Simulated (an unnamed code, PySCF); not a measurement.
Reaction R1 → P1, each structure at its B3LYP-D3(BJ)/def2-TZVP stationary point, reached from a drawn start; harmonic modes at that level show minima.
R1, C4H5 (SMILES [CH]=CC=C) (charge 0, multiplicity 2, Z-matrix in Å and degrees):
```
C
C 1 1.3332
H 2 1.0814 1 121.52
H 2 1.0838 3 117.02 1 180.00
H 1 1.0845 2 120.04 3 0.00
C 1 1.4572 5 116.26 2 -180.00
C 6 1.3126 1 125.61 5 0.03
H 7 1.0776 6 137.98 1 180.00
H 6 1.0953 7 118.50 8 0.00
```
P1, C4H5 (SMILES C#C[CH]C) (charge 0, multiplicity 2):
```json
[
 {"atom": "C", "x (Å)": "2.2538", "y (Å)": "0.3621", "z (Å)": "0.3433"},
 {"atom": "C", "x (Å)": "1.1336", "y (Å)": "-0.1116", "z (Å)": "0.2434"},
 {"atom": "C", "x (Å)": "-0.1272", "y (Å)": "-0.6304", "z (Å)": "0.1276"},
 {"atom": "C", "x (Å)": "-1.3147", "y (Å)": "0.1716", "z (Å)": "-0.2925"},
 {"atom": "H", "x (Å)": "3.2302", "y (Å)": "0.7695", "z (Å)": "0.4317"},
 {"atom": "H", "x (Å)": "-0.2703", "y (Å)": "-1.6814", "z (Å)": "0.3535"},
 {"atom": "H", "x (Å)": "-2.0904", "y (Å)": "0.1583", "z (Å)": "0.4807"},
 {"atom": "H", "x (Å)": "-1.7698", "y (Å)": "-0.2460", "z (Å)": "-1.1970"},
 {"atom": "H", "x (Å)": "-1.0452", "y (Å)": "1.2078", "z (Å)": "-0.4907"}
]
```

P less R. No zero-point or thermal terms; open shells are unrestricted. One arrangement of each flexible species, with no search for the lowest.

Cores are frozen in the correlated methods.

Run with the unnamed code (Gaussian basis) for Hartree–Fock, density functionals and correlated methods; PySCF for the D3/D4 terms. Each number belongs to the level named beside it.

Task: One of these levels gives -15.22 kcal/mol for the reaction energy. Which one is it?
A. SCS-MP2/cc-pVDZ
B. MP2/cc-pVQZ
C. PBE-D4/def2-TZVPP

Result: A, SCS-MP2/cc-pVDZ. The others give -10.32 (PBE-D4/def2-TZVPP), -17.97 (MP2/cc-pVQZ)

Doubts at one or more of the structures used: a spin-contaminated determinant (MP2/cc-pVQZ, SCS-MP2/cc-pVDZ).

The unnamed code is a quantum-chemistry and plane-wave program.
